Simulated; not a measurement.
The numbers below are computed, except where a source is named.
Fl, configuration [Rn] 5f14 6d10 7s2 7p2 (a chosen configuration; the ground configuration is not known). Code: a radial shooting solver on a logarithmic mesh with Libxc functionals. Model: scalar-relativistic Kohn-Sham, SCAN, spin-polarised, spherical densities, finite nucleus; open shells are filled with parallel spins first (spin-orbit coupling, left out, can overturn this in heavy ions); meta-GGA in the generalised Kohn-Sham scheme; Fermi nuclear charge, rms radius 6.1 fm (estimated from 0.836 A^(1/3) + 0.57 fm).

Local quantities along the radius. ELF = 1/(1 + alpha^2) is the electron localisation function; alpha = (tau - tau_W)/tau_unif compares the Pauli kinetic energy density with that of the uniform gas (summed over spins); r v_xc is r times the local exchange-correlation potential of spin up (hartree bohr, multiplicative part alone); 4 pi r^2 rho is in e/bohr. tau is taken from the large components.

| r (bohr) | ELF | alpha | r v_xc | 4 pi r^2 rho |
|---|---|---|---|---|
| 0.001159 | 1.000 | 0.02033 | -0.2675 | 87.04 |
| 0.001371 | 0.999 | 0.02423 | -0.2920 | 100.2 |
| 0.001609 | 0.999 | 0.02908 | -0.3173 | 113.6 |
| 0.001888 | 0.999 | 0.03551 | -0.3445 | 127.3 |
| 0.002216 | 0.998 | 0.04423 | -0.3734 | 141.1 |
| 0.002621 | 0.997 | 0.05704 | -0.4055 | 154.7 |
| 0.003076 | 0.994 | 0.07459 | -0.4375 | 166.2 |
| 0.003609 | 0.990 | 0.1003 | -0.4713 | 175.3 |
| 0.004236 | 0.981 | 0.1391 | -0.5076 | 181.1 |
| 0.005011 | 0.961 | 0.2028 | -0.5517 | 183.0 |
| 0.00588 | 0.918 | 0.2991 | -0.6073 | 180.4 |
| 0.0069 | 0.832 | 0.4501 | -0.6902 | 174.0 |
| 0.008097 | 0.686 | 0.6763 | -0.6281 | 165.2 |
| 0.009579 | 0.503 | 0.9932 | -0.5058 | 156.2 |
| 0.01124 | 0.376 | 1.289 | -0.7241 | 151.1 |
| 0.01319 | 0.333 | 1.416 | -0.6466 | 152.9 |
| 0.01548 | 0.377 | 1.284 | -0.6001 | 164.0 |
| 0.01817 | 0.496 | 1.008 | -0.6474 | 183.9 |
| 0.02149 | 0.642 | 0.7466 | -0.9988 | 209.8 |
| 0.02522 | 0.733 | 0.6028 | -1.006 | 231.2 |
| 0.02959 | 0.756 | 0.5674 | -1.090 | 240.9 |
| 0.03473 | 0.702 | 0.6509 | -1.156 | 234.0 |
| 0.04108 | 0.550 | 0.9044 | -0.5096 | 213.4 |
| 0.04821 | 0.391 | 1.248 | -1.183 | 194.3 |
| 0.05657 | 0.352 | 1.356 | -1.083 | 190.9 |
| 0.06639 | 0.463 | 1.077 | -1.011 | 207.9 |
| 0.07853 | 0.633 | 0.7622 | -1.538 | 233.2 |
| 0.09216 | 0.695 | 0.6619 | -1.594 | 239.5 |
| 0.1082 | 0.617 | 0.7882 | -1.276 | 216.7 |
| 0.1269 | 0.423 | 1.168 | -1.621 | 181.4 |
| 0.1501 | 0.345 | 1.378 | -1.431 | 164.2 |
| 0.1762 | 0.495 | 1.011 | -1.361 | 176.1 |
| 0.2068 | 0.670 | 0.7016 | -1.937 | 188.7 |
| 0.2426 | 0.692 | 0.6679 | -1.948 | 170.4 |
| 0.287 | 0.517 | 0.9673 | -1.424 | 123.2 |
| 0.3368 | 0.308 | 1.500 | -1.478 | 86.71 |
| 0.3953 | 0.371 | 1.302 | -1.470 | 77.08 |
| 0.4638 | 0.595 | 0.8248 | -1.929 | 80.50 |
| 0.5443 | 0.652 | 0.7305 | -1.906 | 75.94 |
| 0.6439 | 0.555 | 0.8956 | -1.263 | 59.24 |
| 0.7556 | 0.448 | 1.111 | -1.494 | 42.81 |
| 0.8867 | 0.441 | 1.127 | -1.327 | 31.81 |
| 1.041 | 0.513 | 0.9739 | -1.341 | 24.78 |
| 1.231 | 0.570 | 0.8677 | -1.334 | 18.81 |
| 1.445 | 0.556 | 0.8943 | -1.247 | 13.63 |
| 1.695 | 0.509 | 0.9816 | -1.178 | 9.265 |
| 1.989 | 0.468 | 1.067 | -1.129 | 5.986 |
| 2.353 | 0.437 | 1.136 | -1.040 | 3.606 |
| 2.762 | 0.418 | 1.179 | -0.9390 | 2.140 |
| 3.241 | 0.419 | 1.176 | -0.8750 | 1.245 |
| 3.803 | 0.440 | 1.127 | -0.8106 | 0.7214 |
| 4.499 | 0.434 | 1.142 | -0.7942 | 0.3949 |
| 5.279 | 0.373 | 1.296 | -1.056 | 0.2038 |
| 6.195 | 0.222 | 1.871 | -0.1586 | 0.08966 |
| 7.27 | 0.088 | 3.221 | -0.2427 | 0.03210 |
| 8.6 | 0.021 | 6.877 | -0.2191 | 0.008442 |
| 10.09 | 0.003 | 17.25 | -0.1411 | 0.001792 |
| 11.84 | 0.000 | 53.21 | -0.07248 | 0.0002812 |

On this mesh the ELF has minima near r = 0.013, 0.057, 0.15, 0.34, 0.89 bohr, which separate the shells, and maxima near 0.030 (0.76), 0.092 (0.70), 0.24 (0.69), 0.54 (0.65), 1.2 (0.57), 3.8 (0.44).

Run time: the calculation behind this took 0.38 s (wall time) on one thread (processor not recorded).
